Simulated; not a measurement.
CH$_{5}$B$_{2}$NO, SMILES `B/C=N\BO`, relaxed with RKS PBE0-D4/def2-TZVP from a PBE-D4/def2-SVP geometry. The force threshold is 0.005 eV/Å; the program also tests the step.

Total charge 0; spin multiplicity 1.

Start:

```xyz
10

B    -0.005    0.006    1.513
C     0.768   -1.154    0.849
N     0.444   -0.627   -0.262
B    -0.044    0.388   -1.125
O    -1.236    0.210   -1.776
H     0.615    1.020    1.779
H    -1.196   -0.106    1.728
H     1.403   -2.057    0.953
H     0.681    1.354   -1.304
H    -1.432    0.965   -2.356
```

| step | energy (eV) | largest force (eV/Å) | largest move (Å) |
| --- | --- | --- | --- |
| 1 | -6003.6324 | 0.768 | 0.000 |
| 2 | -6003.6755 | 0.187 | 0.028 |
| 3 | -6003.6793 | 0.053 | 0.012 |
| 4 | -6003.6798 | 0.040 | 0.020 |
| 5 | -6003.6803 | 0.043 | 0.016 |
| 6 | -6003.6805 | 0.047 | 0.017 |
| 7 (rejected) | -6003.6802 | 0.056 | 0.013 |
| 8 | -6003.6807 | 0.015 | 0.006 |
| 9 | -6003.6808 | 0.013 | 0.006 |
| 10 | -6003.6808 | 0.006 | 0.006 |
| 11 | -6003.6808 | 0.004 | 0.002 |

End:

```xyz
10

B    -0.015    0.013    1.464
C     0.767   -1.147    0.841
N     0.481   -0.641   -0.272
B    -0.025    0.389   -1.092
O    -1.225    0.219   -1.713
H     0.590    1.013    1.722
H    -1.188   -0.101    1.647
H     1.377   -2.040    0.970
H     0.680    1.339   -1.283
H    -1.443    0.956   -2.285
```

Run time 48 s (2 threads of an Arm Neoverse V2 on a shared host); peak host memory 0.4 GiB.
